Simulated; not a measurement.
Results of a calculation; reference values are marked as such.
Species: Sr III. Configuration: [Kr].

Level of theory: Dirac Kohn-Sham, LDA (Slater exchange, Perdew-Zunger correlation), spin-unpolarised, spherical densities, point nucleus (a radial shooting solver on a logarithmic mesh with Libxc functionals).

Energy parts (hartree):
part                       energy
total                 -3175.48490
kinetic                3270.04848
electron-nucleus      -7648.26726
Hartree                1303.75867
exchange-correlation   -101.02479

Orbitals (lengths in bohr, moments of r in powers of bohr; r(90%) holds 90 % of the orbital's charge):
orbital,occ.,eigenvalue (hartree),r(90%),<1/r>,<r^4>,<r^2>,small-component weight
1s1/2,2,-585.0762,0.0702,38.95,0.00001107,0.002071,1.90e-02
2s1/2,2,-79.67819,0.267,8.767,0.002130,0.03510,3.82e-03
2p1/2,2,-72.61792,0.242,8.746,0.001439,0.02673,3.83e-03
2p3/2,4,-70.10858,0.247,8.406,0.001578,0.02814,3.72e-03
3s1/2,2,-12.74141,0.732,2.930,0.1224,0.2791,9.66e-04
3p1/2,2,-10.17661,0.749,2.824,0.1334,0.2829,9.15e-04
3p3/2,4,-9.79101,0.764,2.742,0.1448,0.2950,8.86e-04
3d3/2,4,-5.27067,0.806,2.521,0.1847,0.3006,7.71e-04
3d5/2,6,-5.20331,0.811,2.500,0.1899,0.3050,7.63e-04
4s1/2,2,-2.01521,1.98,1.000,6.616,2.072,1.86e-04
4p1/2,2,-1.37678,2.28,0.8743,11.55,2.676,1.47e-04
4p3/2,4,-1.33243,2.33,0.8530,12.54,2.790,1.42e-04

The highest occupied level is 4p3/2 at -36.257 eV. Summed over all electrons, <r^2> = 26.23 bohr^2, which gives a Langevin (diamagnetic) susceptibility term of -20.8 x 10^-6 cm^3/mol. The density falls to 0.001 e/bohr^3 at r = 3.33 bohr. For comparison, the ionisation energy in NIST's Atomic Spectra Database is 42.884 eV (measured). In exact Kohn-Sham theory the highest level is minus the ionisation energy, but local and semilocal functionals leave it too shallow, through self-interaction and a potential that decays too fast; potentials with the right tail come closer.

The run behind this took 0.09 s on one thread (processor not recorded).
